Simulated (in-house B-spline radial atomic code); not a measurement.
Inner levels of berkelium as electrons are removed. A shift is the extra binding of the orbital against the neutral atom ([Rn] 5f5/2(6) 5f7/2(3) 7s2). The density at the nucleus is averaged over the nuclear charge. Computed with a B-spline radial code for spherical atoms: Dirac-Hartree-Fock, jj configuration that fills j = l - 1/2 first, finite nuclei.

A number in brackets counts the electrons of a j subshell.

```json
{"ion": "Bk67+", "configuration": "[Ar] 3d10 4s2", "shift of 1s1/2 (eV)": "4439.02", "shift of 2p3/2 (eV)": "4334.88", "shift of 2p1/2 (eV)": "4361.06", "radius of 1s1/2 (bohr)": "0.0126", "radius of 2p3/2 (bohr)": "0.052548", "radius of 2p1/2 (bohr)": "0.041725", "Σ<r²> (bohr²)": "0.53558", "change of density at nucleus (bohr⁻³)": "5612.15"}
{"ion": "Bk68+", "configuration": "[Ar] 3d10 4s1", "shift of 1s1/2 (eV)": "4577.03", "shift of 2p3/2 (eV)": "4459.61", "shift of 2p1/2 (eV)": "4488.73", "radius of 1s1/2 (bohr)": "0.012599", "radius of 2p3/2 (bohr)": "0.052533", "radius of 2p1/2 (bohr)": "0.041714", "Σ<r²> (bohr²)": "0.45572", "change of density at nucleus (bohr⁻³)": "-43209.2"}
{"ion": "Bk69+", "configuration": "[Ar] 3d10", "shift of 1s1/2 (eV)": "4716.12", "shift of 2p3/2 (eV)": "4585.2", "shift of 2p1/2 (eV)": "4617.3", "radius of 1s1/2 (bohr)": "0.012599", "radius of 2p3/2 (bohr)": "0.052518", "radius of 2p1/2 (bohr)": "0.041704", "Σ<r²> (bohr²)": "0.37692", "change of density at nucleus (bohr⁻³)": "-92880.7"}
{"ion": "Bk70+", "configuration": "[Ar] 3d3/2(4) 3d5/2(5)", "shift of 1s1/2 (eV)": "?", "shift of 2p3/2 (eV)": "?", "shift of 2p1/2 (eV)": "?", "radius of 1s1/2 (bohr)": "?", "radius of 2p3/2 (bohr)": "?", "radius of 2p1/2 (bohr)": "?", "Σ<r²> (bohr²)": "?", "change of density at nucleus (bohr⁻³)": "?"}
{"ion": "Bk71+", "configuration": "[Ar] 3d3/2(4) 3d5/2(4)", "shift of 1s1/2 (eV)": "5180.49", "shift of 2p3/2 (eV)": "5028.67", "shift of 2p1/2 (eV)": "5078.01", "radius of 1s1/2 (bohr)": "0.012599", "radius of 2p3/2 (bohr)": "0.052428", "radius of 2p1/2 (bohr)": "0.041674", "Σ<r²> (bohr²)": "0.33349", "change of density at nucleus (bohr⁻³)": "-85998"}
{"ion": "Bk72+", "configuration": "[Ar] 3d3/2(4) 3d5/2(3)", "shift of 1s1/2 (eV)": "5416.26", "shift of 2p3/2 (eV)": "5253.46", "shift of 2p1/2 (eV)": "5311.75", "radius of 1s1/2 (bohr)": "0.012599", "radius of 2p3/2 (bohr)": "0.052381", "radius of 2p1/2 (bohr)": "0.041658", "Σ<r²> (bohr²)": "0.31248", "change of density at nucleus (bohr⁻³)": "-82478.6"}
{"ion": "Bk73+", "configuration": "[Ar] 3d3/2(4) 3d5/2(2)", "shift of 1s1/2 (eV)": "5654.42", "shift of 2p3/2 (eV)": "5480.27", "shift of 2p1/2 (eV)": "5547.74", "radius of 1s1/2 (bohr)": "0.012599", "radius of 2p3/2 (bohr)": "0.052334", "radius of 2p1/2 (bohr)": "0.041642", "Σ<r²> (bohr²)": "0.29193", "change of density at nucleus (bohr⁻³)": "-78906.9"}
{"ion": "Bk74+", "configuration": "[Ar] 3d3/2(4) 3d5/2(1)", "shift of 1s1/2 (eV)": "?", "shift of 2p3/2 (eV)": "?", "shift of 2p1/2 (eV)": "?", "radius of 1s1/2 (bohr)": "?", "radius of 2p3/2 (bohr)": "?", "radius of 2p1/2 (bohr)": "?", "Σ<r²> (bohr²)": "?", "change of density at nucleus (bohr⁻³)": "?"}
{"ion": "Bk75+", "configuration": "[Ar] 3d3/2(4)", "shift of 1s1/2 (eV)": "6137.93", "shift of 2p3/2 (eV)": "5939.96", "shift of 2p1/2 (eV)": "6026.49", "radius of 1s1/2 (bohr)": "0.0126", "radius of 2p3/2 (bohr)": "0.052237", "radius of 2p1/2 (bohr)": "0.041609", "Σ<r²> (bohr²)": "0.25214", "change of density at nucleus (bohr⁻³)": "-71606.8"}
{"ion": "Bk76+", "configuration": "[Ar] 3d3/2(3)", "shift of 1s1/2 (eV)": "6396.3", "shift of 2p3/2 (eV)": "6187.79", "shift of 2p1/2 (eV)": "6272.69", "radius of 1s1/2 (bohr)": "0.0126", "radius of 2p3/2 (bohr)": "0.052191", "radius of 2p1/2 (bohr)": "0.041572", "Σ<r²> (bohr²)": "0.23402", "change of density at nucleus (bohr⁻³)": "-67437.5"}
{"ion": "Bk77+", "configuration": "[Ar] 3d3/2(2)", "shift of 1s1/2 (eV)": "6657.33", "shift of 2p3/2 (eV)": "6437.9", "shift of 2p1/2 (eV)": "6521.15", "radius of 1s1/2 (bohr)": "0.0126", "radius of 2p3/2 (bohr)": "0.052144", "radius of 2p1/2 (bohr)": "0.041534", "Σ<r²> (bohr²)": "0.2163", "change of density at nucleus (bohr⁻³)": "-63206.9"}
{"ion": "Bk78+", "configuration": "[Ar] 3d3/2(1)", "shift of 1s1/2 (eV)": "6921.03", "shift of 2p3/2 (eV)": "6690.3", "shift of 2p1/2 (eV)": "6771.89", "radius of 1s1/2 (bohr)": "0.0126", "radius of 2p3/2 (bohr)": "0.052096", "radius of 2p1/2 (bohr)": "0.041495", "Σ<r²> (bohr²)": "0.19896", "change of density at nucleus (bohr⁻³)": "-58914.3"}
{"ion": "Bk79+", "configuration": "[Ne] 3s2 3p6", "shift of 1s1/2 (eV)": "7187.4", "shift of 2p3/2 (eV)": "6944.98", "shift of 2p1/2 (eV)": "7024.89", "radius of 1s1/2 (bohr)": "0.0126", "radius of 2p3/2 (bohr)": "0.052048", "radius of 2p1/2 (bohr)": "0.041456", "Σ<r²> (bohr²)": "0.182", "change of density at nucleus (bohr⁻³)": "-54559.7"}
{"ion": "Bk80+", "configuration": "[Ne] 3s2 3p1/2(2) 3p3/2(3)", "shift of 1s1/2 (eV)": "?", "shift of 2p3/2 (eV)": "?", "shift of 2p1/2 (eV)": "?", "radius of 1s1/2 (bohr)": "?", "radius of 2p3/2 (bohr)": "?", "radius of 2p1/2 (bohr)": "?", "Σ<r²> (bohr²)": "?", "change of density at nucleus (bohr⁻³)": "?"}
{"ion": "Bk81+", "configuration": "[Ne] 3s2 3p1/2(2) 3p3/2(2)", "shift of 1s1/2 (eV)": "7719.85", "shift of 2p3/2 (eV)": "7396.11", "shift of 2p1/2 (eV)": "7506.39", "radius of 1s1/2 (bohr)": "0.012597", "radius of 2p3/2 (bohr)": "0.051998", "radius of 2p1/2 (bohr)": "0.041385", "Σ<r²> (bohr²)": "0.13752", "change of density at nucleus (bohr⁻³)": "-44836.4"}
{"ion": "Bk82+", "configuration": "[Ne] 3s2 3p1/2(2) 3p3/2(1)", "shift of 1s1/2 (eV)": "7989.15", "shift of 2p3/2 (eV)": "7623.87", "shift of 2p1/2 (eV)": "7749.64", "radius of 1s1/2 (bohr)": "0.012596", "radius of 2p3/2 (bohr)": "0.051953", "radius of 2p1/2 (bohr)": "0.041349", "Σ<r²> (bohr²)": "0.11576", "change of density at nucleus (bohr⁻³)": "-39896.2"}
{"ion": "Bk83+", "configuration": "[Ne] 3s2 3p1/2(2)", "shift of 1s1/2 (eV)": "8260.51", "shift of 2p3/2 (eV)": "7853.11", "shift of 2p1/2 (eV)": "7994.55", "radius of 1s1/2 (bohr)": "0.012595", "radius of 2p3/2 (bohr)": "0.051907", "radius of 2p1/2 (bohr)": "0.041312", "Σ<r²> (bohr²)": "0.094313", "change of density at nucleus (bohr⁻³)": "-34903.7"}
{"ion": "Bk84+", "configuration": "[Ne] 3s2 3p1/2(1)", "shift of 1s1/2 (eV)": "8587.95", "shift of 2p3/2 (eV)": "8114.7", "shift of 2p1/2 (eV)": "8255.4", "radius of 1s1/2 (bohr)": "0.012592", "radius of 2p3/2 (bohr)": "0.051838", "radius of 2p1/2 (bohr)": "0.04131", "Σ<r²> (bohr²)": "0.077518", "change of density at nucleus (bohr⁻³)": "-51787.5"}
{"ion": "Bk85+", "configuration": "[Ne] 3s2", "shift of 1s1/2 (eV)": "8918.2", "shift of 2p3/2 (eV)": "8378.1", "shift of 2p1/2 (eV)": "8518.11", "radius of 1s1/2 (bohr)": "0.01259", "radius of 2p3/2 (bohr)": "0.051767", "radius of 2p1/2 (bohr)": "0.041273", "Σ<r²> (bohr²)": "0.06099", "change of density at nucleus (bohr⁻³)": "-69066.4"}
{"ion": "Bk86+", "configuration": "[Ne] 3s1", "shift of 1s1/2 (eV)": "9210.44", "shift of 2p3/2 (eV)": "8622.51", "shift of 2p1/2 (eV)": "8773.45", "radius of 1s1/2 (bohr)": "0.012589", "radius of 2p3/2 (bohr)": "0.051712", "radius of 2p1/2 (bohr)": "0.041236", "Σ<r²> (bohr²)": "0.042433", "change of density at nucleus (bohr⁻³)": "-228803"}
```

Problem. Fill in the row of Bk70+.

Solution. shift of 1s1/2 (eV): 4947.11; shift of 2p3/2 (eV): 4805.92; shift of 2p1/2 (eV): 4846.52; radius of 1s1/2 (bohr): 0.012599; radius of 2p3/2 (bohr): 0.052473; radius of 2p1/2 (bohr): 0.041689; Σ<r²> (bohr²): 0.35496; change of density at nucleus (bohr⁻³): -89465.2.

Problem. Fill in the row of Bk74+.

Solution. shift of 1s1/2 (eV): 5894.98; shift of 2p3/2 (eV): 5709.11; shift of 2p1/2 (eV): 5785.99; radius of 1s1/2 (bohr): 0.012599; radius of 2p3/2 (bohr): 0.052286; radius of 2p1/2 (bohr): 0.041626; Σ<r²> (bohr²): 0.27182; change of density at nucleus (bohr⁻³): -75283.1.

Problem. Fill in the row of Bk80+.

Solution. shift of 1s1/2 (eV): 7452.59; shift of 2p3/2 (eV): 7169.81; shift of 2p1/2 (eV): 7264.81; radius of 1s1/2 (bohr): 0.012599; radius of 2p3/2 (bohr): 0.052043; radius of 2p1/2 (bohr): 0.04142; Σ<r²> (bohr²): 0.1596; change of density at nucleus (bohr⁻³): -49724.3.

Cost: 21 timed runs behind this took 0.14 to 2.5 s of wall time each (median 0.36 s), on one thread (processor not recorded).
